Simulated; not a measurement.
Reactions of C₃H₆FNO₂Si (`CO[Si](F)(C#N)OC`).

Program: an electronic-structure code. Geometries: PBE0-D4/def2-TZVP. ΔE: electronic, gas phase. CBS: MP2 limit from def2 TZ/QZ plus the TZ coupled-cluster correction, frozen cores. This one scheme is used for every species, atoms too. Functionals use def2-TZVPP. B3LYP here is the variant with VWN-RPA as its local correlation; programs differ in this. No spin–orbit coupling; open shells (•) take unrestricted orbitals. Spin–orbit coupling would lower the free atoms: a little for C, F, O, Si. Elements past krypton have def2 core potentials. Bonds to In are less sure, by a few kJ/mol each and by 10 to 20 or more in all where they break to atoms, as the def2 sets lack core-valence functions. One conformer a species, not always the lowest.

```tsv
reaction	B3LYP-D4 (kcal/mol)	CCSD/CBS(def2) (kcal/mol)	PBE0-D4 (kcal/mol)	HF/CBS(def2) (kcal/mol)	CCSD(T)/CBS(def2) (kcal/mol)
`CO[Si](F)(C#N)OC` + `BO` → `BOC#N` + `CO[SiH](F)OC`	33.3	36.1	32.7	32.6	36.4
`CO[Si](F)(C#N)OC` + H₂ → `CO[SiH](F)OC` + `C#N`	5.8	4.5	5.5	1.8	5.6
`CO[Si](F)(C#N)OC` → `COC#N` + `CO[Si]F`	83.2	90.1	84.4	90.1	89.4
`CO[Si](F)(C#N)OC` + `[OH][InH][F]` → `N#C[O][InH][F]` + `CO[SiH](F)OC`	19.1	23.4	18.1	17.6	23.6
`CO[Si](F)(C#N)OC` + H₂ → `CO[SiH](C#N)OC` + H–F	35.1	33.8	32.8	34.8	34.1
`CO[Si](F)(C#N)OC` → 3 C• + F• + 6 H• + N• + 2 O• + Si•	1441.0	1419.9	1439.2	1029.4	1445.5
```

Largest T1 diagnostic: 0.017, for `N#C[O][InH][F]`.

Wall-clock times of runs on species here (2 to 14 atoms): PBE0-D4/def2-TZVPP single point (12 runs), 0.05 to 24 s each on 2 threads, plus one NVIDIA H100 GPU for 3 of the runs; PBE0-D4/def2-TZVP vibrational analysis (8 runs), 0.15 s to 2.2 min each on 2 threads. They ran on various AMD EPYC, Arm Neoverse and Intel Xeon processors (where recorded). Some hosts and some GPUs were shared, and the program was a development build.
